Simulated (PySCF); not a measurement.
H₄As₂F₄Ga₂, singlet, at a GFN2-xTB geometry (such geometries of metal compounds can be far from the true shape). Base run: CAMB3LYP/STO-3G run with PySCF.

Here is a job for PySCF.
```python
from pyscf import gto, scf, dft

mol = gto.Mole()
mol.atom = '''
    Ga    1.265313    1.173053    0.541468
    Ga   -0.960814   -1.089554   -0.410908
    As    0.322040    3.330583    0.074431
    H    -0.222814    3.363744    1.481723
    H    -0.909753    2.614743   -0.385714
    F     2.738926    0.414051    1.176821
    F     0.721506   -0.114751   -1.068641
    As   -0.846018   -3.474342   -0.418276
    H    -1.552106   -3.476785    0.914913
    H     0.472609   -3.359860    0.289077
    F    -0.198096   -0.148184    1.273704
    F    -2.144130    0.183746   -0.826380
'''
mol.basis = 'sto-3g'
mol.charge = 0
mol.spin = 0
mol.verbose = 4
mol.build()

mf = dft.RKS(mol)
mf.xc = 'camb3lyp'
mf.kernel()
```

Each row names what was changed in the base input (with any setting that the change needs).

```
change                                                                                                                  ΔE vs base (mEh)  fitting functions  dipole (D)                outcome
----------------------------------------------------------------------------------------------------------------------  ----------------  -----------------  ----------  ---------------------
base                                                                                                                               0.000                  -        1.14              converged
auxbasis = def2-svp-ri                                                                                                               ___                ___         ___              converged
auxbasis = even-tempered beta=2.0                                                                                                 -4.490                986        1.14              converged
auxbasis = cc-pvtz-jkfit                                                                                                          -3.847               1264        1.13              converged
exchange = seminumerical (SGX) (with mf = sgx.sgx_fit(mf, auxbasis='def2-universal-jfit'); with mf.with_df.dfj = True)                 -                  -           -  cut at the time limit
auxbasis = cc-pvdz-jkfit                                                                                                           492.1               1056        1.13              converged
auxbasis = autoaux                                                                                                                -2.181               1304        1.15              converged
auxbasis = cc-pvqz-jkfit                                                                                                          -3.820               1500        1.13              converged
auxbasis = even-tempered beta=3.0                                                                                                    ___                ___         ___              converged
auxbasis = def2-tzvp-ri                                                                                                         -32202.5               1000        1.09              converged
```

Task: Complete the blanks.

Result: 
- auxbasis = def2-svp-ri, ΔE vs base (mEh): -31561.1
- auxbasis = def2-svp-ri, fitting functions: 756
- auxbasis = def2-svp-ri, dipole (D): 1.08
- auxbasis = even-tempered beta=3.0, ΔE vs base (mEh): -463.2
- auxbasis = even-tempered beta=3.0, fitting functions: 664
- auxbasis = even-tempered beta=3.0, dipole (D): 1.16

A fitting set is made for a task (jfit for Coulomb, jkfit for Coulomb and exchange, ri for correlation) and for a family of orbital bases.
